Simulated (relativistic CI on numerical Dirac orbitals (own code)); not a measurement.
Energy levels of Rn IX

Computed by Dirac-Coulomb-Breit CI, KLI orbitals optimised for each configuration, a model potential for QED, unscaled Slater integrals (own radial code, finite nucleus).

Configuration list (outside the closed core [Kr] 4d10 4f14): 5s2.5p6.5d10, 5s2.5p6.5d9.6s, 5s2.5p6.5d9.5f, 5s2.5p6.5d9.6p, 5s2.5p6.5d9.5g, 5s2.5p6.5d9.6d, 5s2.5p6.5d9.7s, 5s2.5p5.5d10.5f, 5s2.5p6.5d9.7p, 5s2.5p6.5d9.6f, 5s2.5p6.5d9.7d, 5s2.5p6.5d9.8s, 5s2.5p5.5d10.5g, 5s2.5p6.5d9.8p, 5s2.5p5.5d10.6s, 5s2.5p6.5d9.7f, 5s.5p6.5d10.5f, 5s2.5p5.5d10.6p, 5s.5p6.5d10.5g, 5s2.5p5.5d10.6d. Double excitations out of closed p, d and f shells are left out; levels of such configurations are missing from the list, as are those of other unlisted configurations, and high levels can miss mixing partners.

```tsv
No.	Configuration	Term	J	E (cm⁻¹)	%	Next component (%)	Lifetime (s)
1	5s2.5p6.5d10	1S	0	0	100		
2	5s2.5p6.5d9.6s	3D	3	285171	100		
3	5s2.5p6.5d9.6s	3D	2	291059	55	45 1D	1.33e-05
4	5s2.5p6.5d9.6s	3D	1	322270	100		1.48e-03
5	5s2.5p6.5d9.6s	1D	2	327436	55	45 3D	7.05e-06
6	5s2.5p6.5d9.6p	3P°	2	410805	63	26 3D°	2.91e-10
7	5s2.5p6.5d9.6p	3F°	3	415281	49	33 1F°	2.71e-10
8	5s2.5p6.5d9.6p	3F°	2	449462	83	9 1D°	2.64e-10
9	5s2.5p6.5d9.6p	3D°	1	455162	44	42 3P°	8.21e-11
10	5s2.5p6.5d9.6p	3F°	4	468249	100		9.11e-11
11	5s2.5p6.5d9.6p	1D°	2	473461	58	27 3P°	9.36e-11
12	5s2.5p6.5d9.6p	1P°	1	474030	74	25 3P°	1.66e-11
13	5s2.5p6.5d9.6p	3D°	3	478567	73	26 1F°	8.04e-11
14	5s2.5p6.5d9.6p	3P°	0	498271	99	1 5s2.5p6.5d9.5f 3P°	1.03e-10
15	5s2.5p6.5d9.6p	3F°	3	508667	50	41 1F°	9.12e-11
16	5s2.5p6.5d9.6p	3D°	1	509401	56	31 3P°	4.70e-11
17	5s2.5p6.5d9.6p	3D°	2	514363	56	25 1D°	8.18e-11
18	5s2.5p6.5d9.5f	3P°	0	557971	99	1 5s2.5p6.5d9.6p 3P°	5.59e-09
19	5s2.5p6.5d9.5f	3P°	1	562260	91	9 3D°	8.83e-10
20	5s2.5p6.5d9.5f	3P°	2	569870	69	21 3D°	9.09e-09
21	5s2.5p6.5d9.5f	3H°	6	573319	100		3.15e-04
22	5s2.5p6.5d9.5f	3H°	5	575858	64	35 1H°	4.89e-05
23	5s2.5p6.5d9.5f	1D°	2	582056	39	39 3F°	1.97e-08
24	5s2.5p6.5d9.5f	3F°	3	582744	50	46 3D°	1.75e-08
25	5s2.5p6.5d9.5f	3F°	4	585167	70	25 3G°	1.68e-08
26	5s2.5p6.5d9.5f	1G°	4	586907	45	28 3H°	8.79e-08
27	5s2.5p6.5d9.5f	3G°	5	590142	74	22 1H°	1.93e-04
28	5s2.5p6.5d9.5f	1F°	3	594119	38	27 3D°	6.74e-08
29	5s2.5p6.5d9.5f	3D°	1	597678	90	8 3P°	4.98e-11
30	5s2.5p6.5d9.5f	3D°	2	609547	38	31 1D°	1.64e-08
```

Energies count from the lowest computed level; ° marks odd parity; lifetimes are radiative, by E1, M1, E2 decay to levels of this space only; some are left blank where a channel outside the calculation adds to the decay or the decay crosses a small, uncertain gap.

The mean weight of the leading LS term, summed over parents, in these 30 levels is 69 %, and that of the leading jj configuration (from the same eigenvectors) 87 %, so jj coupling describes them better and the LS labels are nominal.

At this charge configurations can still be misplaced by up to about 7 % of their energy. Levels and lines within the n = 5 or 6 shells can be off by up to 10 % or somewhat more, and those that change n by about 2 %, since core polarisation is missing. Levels that differ in their count of f electrons can be misplaced by several ten thousand cm⁻¹, since the correlation energy of f electrons is missing or only estimated; rates across such gaps can be off by orders of magnitude.

LS names give the leading component of a level, which can be under half, so a name can repeat, a term be missing and a line seem to break the LS rules.

Time and hardware: the run behind this took 2.5 s on one thread of Arm Neoverse V1. The host was shared with other jobs.
